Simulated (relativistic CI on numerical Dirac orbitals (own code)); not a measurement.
## Line list: Electric-dipole lines, Db XXIV

These numbers are calculated, not measured: Dirac-Coulomb-Breit CI, separate exchange-only KLI orbitals for each configuration, QED by a radiative potential, unscaled Slater integrals (own radial code, finite nucleus).

CI space (outside the closed core [Xe] 4f14): 5d10.5f2.6s2, 5d10.5f3.6s, 5d10.5f2.6s.6p, 5d10.5f.6s2.6p, 5d10.5f2.6s.6d, 5d10.5f.6s.6p2, 5d10.5f.6s2.5g, 5d9.5f3.6s2, 5d10.5f3.6d, 5d10.5f.6s2.6d, 5d10.5f2.6s.6f, 5d10.6s2.6p2, 5d10.6s.6p3, 5d10.6s.6p2.6d, 5d10.6s2.6d2, 5d10.6s.6p.6d2, 5d10.6s.6d3. Double excitations out of closed p, d and f shells are left out; levels of such configurations are missing from the list, as are those of other unlisted configurations, and high levels can miss mixing partners.

| λ vac (nm) | Lower | Upper | A (s⁻¹) | gf | Branching (%) |
| --- | --- | --- | --- | --- | --- |
| 13.395 | 5d10.5f2.6s2 3H_4 [1] | 5d10.5f2.6s.6p 3G°_3 [199] | 7.44e+10 | 1.40e+00 | 50.5 |
| 13.593 | 5d10.5f2.6s2 3H_4 [1] | 5d10.5f2.6s.6p 3G°_3 [191] | 1.63e+10 | 3.16e-01 | 15.8 |
| 13.637 | 5d10.5f2.6s2 3H_4 [1] | 5d10.5f2.6s.6p 3H°_4 [187] | 3.31e+10 | 8.30e-01 | 88.8 |
| 13.651 | 5d10.5f2.6s2 3F_2 [2] | 5d10.5f2.6s.6p 3G°_3 [199] | 7.13e+10 | 1.39e+00 | 48.4 |
| 13.674 | 5d10.5f2.6s2 3F_2 [2] | 5d10.5f2.6s.6p 3D°_1 [198] | 4.83e+10 | 4.06e-01 | 87.6 |
| 13.712 | 5d10.5f2.6s2 3H_4 [1] | 5d10.5f2.6s.6p 3G°_3 [186] | 4.63e+10 | 9.13e-01 | 78.6 |
| 13.724 | 5d10.5f2.6s2 3H_4 [1] | 5d10.5f2.6s.6p 3G°_5 [185] | 8.39e+09 | 2.61e-01 | 76.8 |
| 13.766 | 5d10.5f2.6s2 3F_2 [2] | 5d10.5f2.6s.6p 3F°_2 [194] | 1.63e+11 | 2.32e+00 | 98.4 |
| 13.823 | 5d10.5f2.6s2 3H_4 [1] | 5d10.5f2.6s.6p 3I°_5 [183] | 1.94e+11 | 6.11e+00 | 99.5 |
| 13.857 | 5d10.5f2.6s2 3F_2 [2] | 5d10.5f2.6s.6p 3G°_3 [191] | 7.92e+10 | 1.60e+00 | 76.4 |
| 13.877 | 5d10.5f2.6s2 3F_2 [2] | 5d10.5f2.6s.6p 3D°_1 [190] | 8.37e+10 | 7.25e-01 | 90.7 |
| 13.931 | 5d10.5f2.6s2 3H_4 [1] | 5d10.5f2.6s.6p 5F°_4 [178] | 5.81e+10 | 1.52e+00 | 96.8 |
| 13.994 | 5d10.5f2.6s2 3H_4 [1] | 5d10.5f2.6s.6p 3G°_3 [175] | 7.13e+10 | 1.47e+00 | 67.1 |
| 14.047 | 5d10.5f2.6s2 3F_2 [2] | 5d10.5f2.6s.6p 5S°_2 [184] | 2.13e+10 | 3.15e-01 | 97.5 |
| 14.059 | 5d10.5f2.6s2 3H_4 [1] | 5d10.5f2.6s.6p 3H°_4 [174] | 8.18e+10 | 2.18e+00 | 93.7 |
| 14.167 | 5d10.5f2.6s2 3H_5 [3] | 5d10.5f2.6s.6p 3H°_5 [196] | 3.84e+10 | 1.27e+00 | 65.1 |
| 14.224 | 5d10.5f2.6s2 3F_2 [2] | 5d10.5f2.6s.6p 3D°_1 [177] | 6.80e+10 | 6.19e-01 | 87.1 |
| 14.274 | 5d10.5f2.6s2 3F_2 [2] | 5d10.5f2.6s.6p 3G°_3 [175] | 3.30e+10 | 7.05e-01 | 31.0 |
| 14.324 | 5d10.5f2.6s2 1G_4 [4] | 5d10.5f2.6s.6p 3H°_5 [196] | 1.06e+10 | 3.57e-01 | 17.9 |
| 14.419 | 5d10.5f2.6s2 3H_4 [1] | 5d10.5f2.6s.6p 3F°_4 [168] | 2.29e+10 | 6.42e-01 | 96.6 |

Terms are leading LS components. Brackets give the number of a level in order of energy, since labels repeat. The list gives strong lines, with weight on those to low levels, without lines whose two gauges differ by over a factor of 2.5, among the lowest 200 of 1821 levels, so that lines to higher ones, which can be the strongest, are missing. Levels whose partners in the same complex of configurations lie outside the list can be far off, and so can their lines. Rates are taken at the computed energies, electric ones in the length gauge.

At this charge transitions that keep the count of f electrons are usually good to a few per cent. Terms inside the open d or f shell come out 10 to 20 % too wide with unscaled integrals. Levels that differ in their count of f electrons can be misplaced by several ten thousand cm⁻¹, since the correlation energy of f electrons is missing or only estimated; rates across such gaps can be off by orders of magnitude.

LS names give the leading component of a level, which can be under half, so a name can repeat, a term be missing and a line seem to break the LS rules.

The run behind this took 3.7 s of wall time on one thread of Arm Neoverse N1. The host was shared with other jobs, which can slow a run.
